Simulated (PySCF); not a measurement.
C4H10O (SMILES CCCCO), singlet, geometry from GFN2-xTB. Base run: MP2/3-21G (PySCF).

Here is a job for PySCF.
```python
from pyscf import gto, scf, mp

mol = gto.Mole()
mol.atom = '''
    C    -2.50952667   -0.11271046    0.13381353
    C    -1.18241311   -0.05565564   -0.61255972
    C     0.00006199    0.00132060    0.34916149
    C     1.33492427    0.05877013   -0.38525329
    O     2.37065623    0.10911372    0.57317068
    H    -2.55146089   -0.99462734    0.76884867
    H    -3.34093224   -0.15286017   -0.56605456
    H    -2.63091770    0.76660652    0.76220143
    H    -1.16625082    0.82520369   -1.25876653
    H    -1.08678075   -0.93632417   -1.25211817
    H    -0.07888728    0.88179725    0.98877387
    H     0.00049772   -0.87784502    0.99541510
    H     1.36587285    0.94922887   -1.03103334
    H     1.44614708   -0.83012390   -1.02431772
    H     3.21918334    0.14568675    0.12071370
'''
mol.basis = '3-21g'
mol.verbose = 4
mol.build()

mf = scf.RHF(mol)
mf.kernel()

pt = mp.MP2(mf, frozen=5)
pt.kernel()
print('E(MP2) = %.10f' % pt.e_tot)
mf.analyze()
```

Variants of this job, named by their change:

```json
[
 {"change": "base", "basis functions": "65", "E (Eh)": "-231.34158", "MP2 correlation (Eh)": "-0.48150", "SCF-reference HOMO (eV)": "-11.52", "SCF-reference HOMO-LUMO gap (eV)": "18.64", "SCF-reference dipole (D)": "1.85"},
 {"change": "basis = STO-3G", "basis functions": "35", "E (Eh)": "-229.52779", "MP2 correlation (Eh)": "-0.23817", "SCF-reference HOMO (eV)": "-9.43", "SCF-reference HOMO-LUMO gap (eV)": "24.56", "SCF-reference dipole (D)": "1.37"},
 {"change": "basis = pcseg-0", "basis functions": "65", "E (Eh)": "[?]", "MP2 correlation (Eh)": "[?]", "SCF-reference HOMO (eV)": "[?]", "SCF-reference HOMO-LUMO gap (eV)": "[?]", "SCF-reference dipole (D)": "[?]"},
 {"change": "basis = 6-31G", "basis functions": "65", "E (Eh)": "-232.53464", "MP2 correlation (Eh)": "-0.48619", "SCF-reference HOMO (eV)": "-11.83", "SCF-reference HOMO-LUMO gap (eV)": "17.86", "SCF-reference dipole (D)": "2.07"},
 {"change": "basis = 6-31G*", "basis functions": "90", "E (Eh)": "-232.83901", "MP2 correlation (Eh)": "-0.69640", "SCF-reference HOMO (eV)": "-11.81", "SCF-reference HOMO-LUMO gap (eV)": "18.01", "SCF-reference dipole (D)": "1.70"},
 {"change": "basis = def2-SV(P)", "basis functions": "90", "E (Eh)": "[?]", "MP2 correlation (Eh)": "[?]", "SCF-reference HOMO (eV)": "[?]", "SCF-reference HOMO-LUMO gap (eV)": "[?]", "SCF-reference dipole (D)": "[?]"},
 {"change": "basis = 6-31+G*", "basis functions": "110", "E (Eh)": "-232.85517", "MP2 correlation (Eh)": "-0.70581", "SCF-reference HOMO (eV)": "-11.98", "SCF-reference HOMO-LUMO gap (eV)": "13.95", "SCF-reference dipole (D)": "1.84"},
 {"change": "basis = pc-1", "basis functions": "120", "E (Eh)": "-232.85806", "MP2 correlation (Eh)": "-0.76791", "SCF-reference HOMO (eV)": "-12.00", "SCF-reference HOMO-LUMO gap (eV)": "16.50", "SCF-reference dipole (D)": "1.80"},
 {"change": "basis = pcseg-1", "basis functions": "120", "E (Eh)": "-232.85528", "MP2 correlation (Eh)": "-0.76788", "SCF-reference HOMO (eV)": "-12.00", "SCF-reference HOMO-LUMO gap (eV)": "16.37", "SCF-reference dipole (D)": "1.80"},
 {"change": "basis = def2-SVP", "basis functions": "120", "E (Eh)": "-232.74542", "MP2 correlation (Eh)": "-0.76465", "SCF-reference HOMO (eV)": "-11.90", "SCF-reference HOMO-LUMO gap (eV)": "16.67", "SCF-reference dipole (D)": "1.70"},
 {"change": "basis = cc-pVDZ", "basis functions": "120", "E (Eh)": "-232.93276", "MP2 correlation (Eh)": "-0.76599", "SCF-reference HOMO (eV)": "-11.79", "SCF-reference HOMO-LUMO gap (eV)": "16.78", "SCF-reference dipole (D)": "1.61"},
 {"change": "basis = 6-31G**", "basis functions": "120", "E (Eh)": "[?]", "MP2 correlation (Eh)": "[?]", "SCF-reference HOMO (eV)": "[?]", "SCF-reference HOMO-LUMO gap (eV)": "[?]", "SCF-reference dipole (D)": "[?]"},
 {"change": "basis = 6-311G**", "basis functions": "[?]", "E (Eh)": "[?]", "MP2 correlation (Eh)": "[?]", "SCF-reference HOMO (eV)": "[?]", "SCF-reference HOMO-LUMO gap (eV)": "[?]", "SCF-reference dipole (D)": "[?]"}
]
```

Question: Some entries are withheld; supply them.

Answer: 
- basis = pcseg-0, E (Eh): -231.95126
- basis = pcseg-0, MP2 correlation (Eh): -0.49025
- basis = pcseg-0, SCF-reference HOMO (eV): -11.85
- basis = pcseg-0, SCF-reference HOMO-LUMO gap (eV): 17.16
- basis = pcseg-0, SCF-reference dipole (D): 2.09
- basis = def2-SV(P), E (Eh): -232.63676
- basis = def2-SV(P), MP2 correlation (Eh): -0.69183
- basis = def2-SV(P), SCF-reference HOMO (eV): -11.97
- basis = def2-SV(P), SCF-reference HOMO-LUMO gap (eV): 16.73
- basis = def2-SV(P), SCF-reference dipole (D): 1.76
- basis = 6-31G**, E (Eh): -232.92429
- basis = 6-31G**, MP2 correlation (Eh): -0.76031
- basis = 6-31G**, SCF-reference HOMO (eV): -11.78
- basis = 6-31G**, SCF-reference HOMO-LUMO gap (eV): 17.99
- basis = 6-31G**, SCF-reference dipole (D): 1.68
- basis = 6-311G**, basis functions: 150
- basis = 6-311G**, E (Eh): -233.02601
- basis = 6-311G**, MP2 correlation (Eh): -0.81343
- basis = 6-311G**, SCF-reference HOMO (eV): -11.87
- basis = 6-311G**, SCF-reference HOMO-LUMO gap (eV): 16.11
- basis = 6-311G**, SCF-reference dipole (D): 1.69

Totals compare only among sets that treat the same electrons; sets with core potentials leave the core out.
